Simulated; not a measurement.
Born–Oppenheimer molecular dynamics of CO + H5NSi (9 atoms, charge 0, multiplicity 1). It starts from a relaxed structure.

Method: RKS B3LYP-D4/6-31G.

```
ensemble        : NVT, Nosé–Hoover chain
time step       : 0.5 fs
steps asked     : 166
set temperature : 300 K
thermostat      : time constant 3 fs, chain length 1
seed            : 640857
```

First frame:

```xyz
9
Properties=species:S:1:pos:R:3
C -0.034 -0.897 -2.502
O -0.674 -0.054 -2.969
Si 0.317 0.768 0.936
N -0.263 -0.857 0.544
H 1.343 1.127 -0.102
H -0.825 1.748 0.888
H 0.966 0.909 2.293
H -1.110 -1.249 0.925
H 0.281 -1.496 -0.013
```

(1) What does the run give?

(2) What happens to the structure?

(3) How do temperature and energy run in time?

Results:

(1) The run went to its last step.

| Property | Result |
| --- | --- |
| steps done | 166 |
| time covered | 83 fs |
| mean temperature over the second half | 298 K |
| spread of the potential energy over the second half | 5.1 meV per atom |
| mean potential energy of the second half above the start | 19.5 meV per atom |

The conserved energy stayed within 0.16 meV per atom of its start (net change 0.11 meV per atom), so the integration is sound. A run of 0.083 ps of so small a system gives no equilibrium averages. Limits of this set-up: no polarisation functions.

(2) The same pairs are bonded in the first frame and the last. Pairs count as bonded within 1.25 times the sum of covalent radii (0.12 Å more for H–H). This is one draw of velocities; another would differ in detail.

(3) 
```csv
time (fs),T (K),potential energy less start (eV),conserved less start (meV/atom)
0,300,0.000,0.00
6.5,344,0.092,0.07
13,289,0.139,0.08
19.5,211,0.089,0.09
26,294,0.151,0.08
32.5,378,0.138,0.07
39,286,0.067,0.02
45.5,331,0.171,0.07
52,294,0.240,0.13
58.5,209,0.131,0.07
65,316,0.204,0.11
71.5,370,0.179,0.04
78,266,0.124,0.05
```

Time of the run: 4.4 min on 1 thread of INTEL(R) XEON(R) PLATINUM 8581C CPU @ 2.10GHz (Emerald Rapids), on a shared host, peak memory 0.13 GiB.
